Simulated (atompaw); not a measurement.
Ta: PAW (atompaw) pseudisation with PBE, scalar-relativistic reference atom.

```json
{
 "Element": "tantalum",
 "Generator": "atompaw 4.2.0.5",
 "Type": "PAW",
 "Functional": "PBE",
 "Relativity": "scalar-relativistic",
 "Frozen core": "[Xe] 4f14",
 "Valence charge": "5",
 "Reference configuration": "5d3 6s0 6p0 (charge +2)",
 "Partial waves": "6s (bound, empty): rc 2.45 bohr; 6s channel at -0.75 Ry: rc 2.70 bohr; 6p (bound, empty): rc 2.70 bohr; 6p channel at 0.2 Ry: rc 2.70 bohr; 5d (bound): rc 2.55 bohr; 5d channel at 0.45 Ry: rc 2.70 bohr",
 "Local potential": "bessel scheme, radius 2.20 bohr",
 "Core correction": "smooth core density matched at 1.75 bohr",
 "Augmentation charge": "sinc compensation charge, radius 2.65 bohr; PAW radius 2.70 bohr; waves and projectors: custom rrkj vanderbiltortho"
}
```

Question: Is a potential produced?

Answer: No. atompaw 4.2.0.5 stopped with "atompaw: The overlap operator has at least one negative eigenvalue!": the overlap operator built from these waves and projectors is not positive definite.

Time and hardware: the atompaw run behind this lasted 6.9 s of wall time on one thread (processor not recorded).
